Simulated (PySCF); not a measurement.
Isomers of C7H16O2, one GFN2-xTB conformer each. Single-point energies are computed at PBE0/pcSseg-1 (PySCF, gas phase, no added dispersion term), electronic only.

| SMILES | GFN2-xTB relative energy (kJ/mol) |
| --- | --- |
| CCCC(C)(OC)OC | 0.0 |
| COC[C@H](O)C(C)(C)C | 13.7 |

Conformers: `[CH3:1][CH2:2][CH2:3][C:4]([CH3:5])([O:6][CH3:7])[O:8][CH3:9]` with C1–C2–C3–C4 175°, C2–C3–C4–C5 56°, C3–C4–O6–C7 177°, C3–C4–O8–C9 57°; `[CH3:1][O:2][CH2:3][C@H:4]([OH:5])[C:6]([CH3:7])([CH3:8])[CH3:9]` with C1–O2–C3–C4 -174°, O2–C3–C4–O5 58°, C3–C4–O5–H -52°.

**Question.** What does PBE0/pcSseg-1 give for the same structures?

**Answer.** 
```csv
SMILES,PBE0/pcSseg-1 E (Eh),PBE0/pcSseg-1 (kJ/mol),GFN2-xTB (kJ/mol),point group
COC[C@H](O)C(C)(C)C,-426.26418,0.0,13.7,C1
CCCC(C)(OC)OC,-426.26158,6.8,0.0,C1
```

GFN2-xTB puts CCCC(C)(OC)OC lowest instead. As drawn, the lower has an O–H bond and a quaternary carbon, which the higher lacks. Neighbours about 10 kJ/mol apart or less (COC[C@H](O)C(C)(C)C and CCCC(C)(OC)OC) can change places with a better method, another conformer or zero-point energy.

**Question.** Which frontier levels, dipoles and rotational constants go with these structures?

**Answer.** 
```json
{"SMILES": "COC[C@H](O)C(C)(C)C", "HOMO (eV, PBE0/pcSseg-1)": "-7.47", "LUMO (eV)": "1.26", "dipole (D)": "2.35", "A, B, C (MHz)": "2492, 1056, 951.8"}
{"SMILES": "CCCC(C)(OC)OC", "HOMO (eV, PBE0/pcSseg-1)": "-7.46", "LUMO (eV)": "1.58", "dipole (D)": "0.30", "A, B, C (MHz)": "2186, 1038, 915.3"}
```

**Question.** As an exercise, what shares would exp(−E/RT) give at 2000 K from these electronic energies alone (no entropy, no degeneracies)?

**Answer.** RT = 16.629 kJ/mol: COC[C@H](O)C(C)(C)C 60.1 %, CCCC(C)(OC)OC 39.9 %.

Timing: of two timed runs behind this (PBE0/pcSseg-1 NMR shielding; inputs of 25 atoms), the shorter took 41 s of wall time and the longer 98 s, on one thread (processor not recorded).
